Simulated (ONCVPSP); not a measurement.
# protactinium: what ONCVPSP 4.0.1 does with a changed input

Command:

```bash
oncvpspr.x < Pa.dat > Pa.out
```

Input:

```
# ATOM AND REFERENCE CONFIGURATION
# atsym  z   nc   nv     iexc    psfile
  Pa 91.00   13    5  -001012      upf
#
#   n    l    f
    1    0    2.00
    2    0    2.00
    2    1    6.00
    3    0    2.00
    3    1    6.00
    3    2   10.00
    4    0    2.00
    4    1    6.00
    4    2   10.00
    4    3   14.00
    5    0    2.00
    5    1    6.00
    5    2   10.00
    5    3    2.00
    6    0    2.00
    6    1    6.00
    6    2    1.50
    7    0    1.50
#
# PSEUDOPOTENTIAL AND OPTIMIZATION
# lmax
    3
#
#   l,   rc,      ep,       ncon, nbas, qcut
    0    2.70    0.00    3    7    3.30
    1    2.95    0.00    3    8    5.50
    2    4.00    0.00    4    9    4.30
    3    1.45    0.00    1    8    7.60
#
# LOCAL POTENTIAL
# lloc, lpopt,  rc(5),   dvloc0
    4    3    1.05   -1.00
#
# VANDERBILT-KLEINMAN-BYLANDER PROJECTORs
# l, nproj, debl
    0    2    3.60
    1    2    2.80
    2    3    2.20
    3    2    2.60
#
# MODEL CORE CHARGE
# icmod, fcfact, rcfact
    2    0.60    1.20
#
# LOG DERIVATIVE ANALYSIS
# epsh1, epsh2, depsh
   -3.00    5.00    0.02
#
# OUTPUT GRID
# rlmax, drl
    6.00    0.01
#
# TEST CONFIGURATIONS
# ncnf
    4
# nvcnf
#   n    l    f
    5
    5    3    2.00
    6    0    2.00
    6    1    6.00
    6    2    1.00
    7    0    2.00
#
    5
    5    3    2.00
    6    0    2.00
    6    1    6.00
    6    2    1.00
    7    0    1.00
#
    5
    5    3    2.00
    6    0    2.00
    6    1    6.00
    6    2    1.00
    7    0    0.00
#
    5
    5    3    3.00
    6    0    2.00
    6    1    6.00
    6    2    1.00
    7    0    0.00
#
```

This is an input that runs to its end, with one change: ncon of l = 3 set to 1. The unchanged file is no sound one. Note: ghosts flagged at negative energy: s at -157.0 eV, p3/2 at -47.6 eV, f7/2 at -2755.6 eV, f5/2 at -263.5 eV, p1/2 at -3.5 eV; GHOST(+) flagged for d5/2 at 97.4 eV, d3/2 at 110.6 eV. A true bound ghost makes a file unfit for plane-wave use.

Task: How does the run end?

Result: The program refuses the input: "test_data: must have 3 <= ncon <= 5, l= 3".

```
ONCVPSP  (Optimized Norm-Conservinng Vanderbilt PSeudopotential)
relativistic version 4.0.1

test_data: must have 3 <= ncon <= 5, l=   3
test_data: must have ncon+3 <= nbas <= ncon+5, l=   3
 for nproj=2
ERROR: test_data found   2 ERROR; stopping
```
